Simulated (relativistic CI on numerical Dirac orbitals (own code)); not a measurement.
Calculated at this level of theory: Dirac-Coulomb-Breit CI, orbitals from a KLI potential per configuration, a model potential for QED, unscaled Slater integrals (own radial code, finite nucleus).

CI space (outside the closed core 1s2): 2s2.2p4, 2s.2p5, 2p6, 2s2.2p3.3s, 2s2.2p3.3p, 2s2.2p3.3d, 2p5.3s, 2s.2p4.3s, 2p5.3p, 2s2.2p3.4s, 2p5.3d, 2s2.2p3.4p, 2s2.2p2.3s2, 2s.2p4.3p, 2s2.2p3.4d, 2s2.2p3.4f, 2s.2p4.3d, 2s2.2p2.3s.3p, 2s2.2p3.5s, 2s2.2p2.3s.3d, 2s2.2p3.5p, 2s2.2p2.3p2, 2s2.2p3.5d, 2s2.2p3.5f, 2s2.2p3.5g, 2s2.2p2.3p.3d, 2s2.2p2.3d2, 2s.2p3.3s2, 2s.2p4.4s, 2s.2p3.3s.3p, 2s.2p4.4p, 2s.2p4.4d, 2s.2p4.4f, 2s.2p3.3s.3d, 2s.2p3.3p2, 2s.2p3.3p.3d. Levels of other configurations are missing.

At this charge energies of transitions that change n are usually good to better than 1 %, and those within a shell (Δn = 0) to a few per cent.

Outline of the computed level scheme of Mc CVIII. Lowest level of each configuration: 2s2.2p4 3P_2 at 0.0 eV; 2s.2p5 3P°_2 at 13675.7 eV; 2s2.2p3.3s 3P°_2 at 19498.6 eV; 2s2.2p3.3p 3D_2 at 19718.7 eV; 2s2.2p3.3d 3D°_2 at 23671.3 eV; 2p6 1S_0 at 27616.0 eV; 2s2.2p3.4s 3P°_2 at 30226.4 eV; 2s2.2p3.4p 3D_2 at 30312.9 eV; 2s2.2p3.4d 3D°_2 at 31921.3 eV.

Some strong electric-dipole decays among the lowest 42 levels: 2s2.2p3.3d 3D°_3 → 2s2.2p4 3P_2 (1.4e+16 s⁻¹); 2s2.2p3.3d 1P°_1 → 2s2.2p4 1S_0 (9.0e+15 s⁻¹); 2s2.2p3.3d 3D°_2 → 2s2.2p4 3P_2 (6.4e+15 s⁻¹); 2p6 1S_0 → 2s.2p5 1P°_1 (5.3e+15 s⁻¹); 2s2.2p3.4d 3D°_3 → 2s2.2p4 3P_2 (4.9e+15 s⁻¹); 2s2.2p3.4d 1P°_1 → 2s2.2p4 1S_0 (3.1e+15 s⁻¹); 2s.2p5 3P°_0 → 2s2.2p4 3P_1 (2.6e+15 s⁻¹); 2s.2p5 1P°_1 → 2s2.2p4 3P_2 (2.3e+15 s⁻¹).

LS names give the leading component of a level, which can be under half, so a name can repeat, a term be missing and a line seem to break the LS rules.

Timing: the calculation behind this took 5.2 s on one thread (processor not recorded).
